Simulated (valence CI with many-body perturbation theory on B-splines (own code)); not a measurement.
## Questions on Mc¹⁰⁰⁺

Level of theory: configuration interaction combined with many-body perturbation theory (CI+MBPT): five valence electrons over a frozen Dirac-Fock core [Ne], radial functions for each j: 9 s, 9 p, 8 d, 6 f, 3 g, 1 h, with the one-electron correlation potential Σ1 (screened to all orders), the two-electron term Σ2, the three-electron term Σ3, Breit, model QED; selected single and double excitations, second order for the rest (own B-spline code, finite nucleus).

The last digits are not significant, and no measured levels were compared; by estimate large intervals hold to a few tenths of a per cent, small ones and those within an open d or f shell to about a per cent. Among the levels kept, up to 630 cm⁻¹ of a level comes from second order outside the variational space, and about a tenth of that is noise between levels of different J, which matters for small intervals. The start configuration was taken from a lighter ion of the sequence.

Levels are named by their leading jj configuration (3d3/2^4 stands for four electrons in 3d with j = 3/2), which in mixed levels can hold well under half, so a name can repeat and another be missing.

Rates and lifetimes use the calculated energies. Strong lines usually hold to 10 to 20 %, long lifetimes can be off by a factor of two.

Task: What is the ground level?

Result: (3s^2 3p1/2^2 3p3/2) J=3/2, composition 50 % 3s2.3p3 2P° + 28 % 3s2.3p3 2D° + 23 % 3s2.3p3 4S°, g = 1.301.

Task: Name the longest-lived excited levels whose lifetime is computed, and their main decay.

Result: (3s^2 3p1/2 3p3/2 3d5/2) J=9/2 at 330.13 Ry lives 29.6 ps, mostly by E2 to (3s^2 3p1/2^2 3d5/2) J=5/2; (3s^2 3p1/2^2 3d3/2) J=3/2 at 30.17 Ry lives 28.2 ps, mostly by E1 to (3s^2 3p1/2^2 3p3/2) J=3/2; (3s^2 3p1/2 3p3/2 3d3/2) J=7/2 at 284.86 Ry lives 22.3 ps, mostly by E2 to (3s^2 3p1/2^2 3d3/2) J=3/2.

Task: How well does LS coupling describe the low levels?

Result: Among the lowest 20 levels the leading LS term, summed over configurations, holds 50 % on average. For single configurations the figures are 47 % in LS and 91 % in jj coupling. Terms mix most in the J = 3/2 level at 284.35 Ry, where the leading one holds 26 %.

Task: Where does the other parity begin?

Result: At (3s^2 3p1/2^2 3d3/2) J=3/2, 30.17 Ry.

Task: Among levels below 375.37 Ry, which E1 lines absorb most strongly from the ground level?

Result: to (3s^2 3p1/2 3p3/2 3d3/2) J=3/2 at 0.3120 nm, f = 0.836; to (3s^2 3p1/2 3p3/2 3d3/2) J=5/2 at 0.3146 nm, f = 0.581; to (3s^2 3p1/2 3p3/2 3d3/2) J=1/2 at 0.3126 nm, f = 0.281.

The calculation behind this needed 2.7 min on one thread of Arm Neoverse V1. The host was shared, so the time is rough.
